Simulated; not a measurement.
`O=C[SiH2][SiH2][SiH3]` + `[AlH2][CH2][InH2]` → `O=C[SiH2][CH2][InH2]` + `[AlH2][SiH2][SiH3]`  (redistribution)

Calculated with an electronic-structure code (gas phase, PBE0-D4/def2-TZVP geometries, no zero-point term in ΔE). CCSD(T)/CBS adds triple-zeta CCSD(T) − MP2 to the extrapolated MP2 energy (def2 sets, frozen cores). DFT in def2-TZVPP. B3LYP here is the variant with VWN-RPA as its local correlation; programs differ in this. Elements past krypton have def2 core potentials. For In outer-core shells are correlated without core-valence functions, which leaves a few kJ/mol of doubt a bond. One conformer a species, not always the lowest.

```json
{"level": "PBE-D4", "ΔE (kJ/mol)": "7.1", "difference from CCSD(T)/CBS": "0.8"}
{"level": "r2SCAN-D4", "ΔE (kJ/mol)": "7.7", "difference from CCSD(T)/CBS": "1.4"}
{"level": "PBE0-D4", "ΔE (kJ/mol)": "5.2", "difference from CCSD(T)/CBS": "-1.1"}
{"level": "B3LYP-D4", "ΔE (kJ/mol)": "8.9", "difference from CCSD(T)/CBS": "2.6"}
{"level": "ωB97X-V", "ΔE (kJ/mol)": "6.0", "difference from CCSD(T)/CBS": "-0.3"}
{"level": "ωB97M-V", "ΔE (kJ/mol)": "8.1", "difference from CCSD(T)/CBS": "1.8"}
{"level": "B2PLYP", "ΔE (kJ/mol)": "6.3", "difference from CCSD(T)/CBS": "0.0"}
{"level": "PBE", "ΔE (kJ/mol)": "4.5", "difference from CCSD(T)/CBS": "-1.8"}
{"level": "r2SCAN", "ΔE (kJ/mol)": "7.0", "difference from CCSD(T)/CBS": "0.7"}
{"level": "PBE0", "ΔE (kJ/mol)": "2.8", "difference from CCSD(T)/CBS": "-3.5"}
{"level": "B3LYP", "ΔE (kJ/mol)": "4.7", "difference from CCSD(T)/CBS": "-1.6"}
{"level": "HF/def2-TZVPP", "ΔE (kJ/mol)": "-2.0", "difference from CCSD(T)/CBS": "-8.3"}
{"level": "MP2/def2-TZVPP", "ΔE (kJ/mol)": "7.6", "difference from CCSD(T)/CBS": "1.3"}
{"level": "SCS-MP2/def2-TZVPP", "ΔE (kJ/mol)": "5.5", "difference from CCSD(T)/CBS": "-0.8"}
{"level": "CCSD/def2-TZVPP", "ΔE (kJ/mol)": "3.4", "difference from CCSD(T)/CBS": "-2.9"}
{"level": "CCSD(T)/def2-TZVPP", "ΔE (kJ/mol)": "5.3", "difference from CCSD(T)/CBS": "-1.0"}
{"level": "HF/def2-QZVPP", "ΔE (kJ/mol)": "-2.1", "difference from CCSD(T)/CBS": "-8.4"}
{"level": "MP2/def2-QZVPP", "ΔE (kJ/mol)": "8.1", "difference from CCSD(T)/CBS": "1.8"}
{"level": "SCS-MP2/def2-QZVPP", "ΔE (kJ/mol)": "5.9", "difference from CCSD(T)/CBS": "-0.4"}
{"level": "HF/CBS(def2)", "ΔE (kJ/mol)": "-2.2", "difference from CCSD(T)/CBS": "-8.5"}
{"level": "MP2/CBS(def2)", "ΔE (kJ/mol)": "8.6", "difference from CCSD(T)/CBS": "2.3"}
{"level": "CCSD/CBS(def2)", "ΔE (kJ/mol)": "4.4", "difference from CCSD(T)/CBS": "-1.9"}
{"level": "CCSD(T)/CBS", "ΔE (kJ/mol)": "6.3", "difference from CCSD(T)/CBS": "0"}
```

Largest T1 diagnostic among the species: 0.016.

The D4 term adds +4.2 kJ/mol with B3LYP and +2.4 kJ/mol with PBE0; it sums over pairs of atoms, weighted by their polarisabilities, and B3LYP, whose exchange is more repulsive, gets the larger term. In def2-TZVPP, CCSD(T) changes the Hartree–Fock value by +7.2 kJ/mol (the triples alone add +1.9 kJ/mol) and MP2 changes it by +9.5 kJ/mol.

CCSD(T)/CBS has its own doubt, a few kJ/mol and more with outer-core shells, so smaller differences from it don't rank the levels.

Wall-clock times of runs on species here (9 to 13 atoms): PBE0-D4/def2-TZVPP single point (4 runs), 2.6 to 5.5 s each on 2 to 4 threads, plus one NVIDIA H100 GPU for one of the runs; r2SCAN-D4/def2-TZVPP single point (4 runs), 3.4 to 8 s each on 2 to 4 threads, plus one NVIDIA H100 GPU for one of the runs; B97M-V/def2-TZVPP single point (2 runs), 6.5 to 7.5 s each on 2 threads; CCSD(T)/def2-QZVPP single point, 10 s on one NVIDIA H100 GPU, with 2 threads; CCSD(T)/def2-TZVPP single point (4 runs), 2.6 s to 5.5 min each on 2 to 4 threads, plus one NVIDIA H100 GPU for 2 of the runs; PBE0-D4/def2-TZVP vibrational analysis (2 runs), 96 s to 1.8 min each on 2 threads. They ran on various AMD EPYC, Arm Neoverse and Intel Xeon processors. The hosts and some GPUs were shared, and the program was a development build.
